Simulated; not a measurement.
Reactions of FGaH₂O, SMILES `[OH][GaH][F]`.

Isolated molecules relaxed with PBE0-D4/def2-TZVP; ΔE leaves out vibrations. CCSD(T)/CBS adds triple-zeta CCSD(T) − MP2 to the extrapolated MP2 energy (def2 sets, frozen cores). This one scheme is used for every species, atoms too. Open shells (•) are unrestricted, without spin–orbit coupling. Spin–orbit coupling would lower the free atoms: a little for F. For Br, Ga, Se outer-core shells are correlated without core-valence functions, so the limit isn't a true one: a few kJ/mol of doubt a bond, and 10 to 20 or more in all where bonds break to atoms. Scalar relativity is left out up to krypton. One conformer a species, not always the lowest.

Problem. Order these by ΔE at CCSD(T)/CBS, lowest first. (An estimate is asked.)
A. `[OH][GaH][F]` + `B[SiH2]N` → `[BH2][GaH][OH]` + `N[SiH2]F`
B. `[OH][GaH][F]` + `NCB(N)O` → `[OH][Ga]([OH])[F]` + `NBCN`
C. `[OH][GaH][F]` + NH₃ → `[NH2][GaH][OH]` + H–F
D. `[OH][GaH][F]` + H₂Se → `[OH][GaH][SeH]` + H–F
E. `[OH][GaH][F]` + F• → `[OH][Ga][F]`• + H–F
F. `[OH][GaH][F]` + HBr → `[OH][GaH][Br]` + H–F
G. `[OH][GaH][F]` + H₂ → `[OH][GaH2]` + H–F
H. `[OH][GaH][F]` + `F[Si@H]1C[C@@H]1Cl` → `[OH][Ga]([F])[Cl]` + `F[SiH]1CC1`

Solution. E (-56.1 kcal/mol), H (-41.2 kcal/mol), A (-18.9 kcal/mol), F (-12.4 kcal/mol), D (-5.6 kcal/mol), C (+9.9 kcal/mol), G (+16.5 kcal/mol), B (+19.2 kcal/mol).

Largest T1 diagnostic: 0.018, for `[OH][Ga][F]`•.

Wall-clock times of runs on species here (2 to 12 atoms): PBE0-D4/def2-TZVP relaxation (20 runs), 0.15 s to 2.6 min each on 2 to 4 threads; PBE0-D4/def2-TZVP vibrational analysis (18 runs), 0.15 s to 2.8 min each on 2 threads. They ran on various AMD EPYC, Arm Neoverse and Intel Xeon processors (where recorded). Some hosts were shared, and the program was a development build.
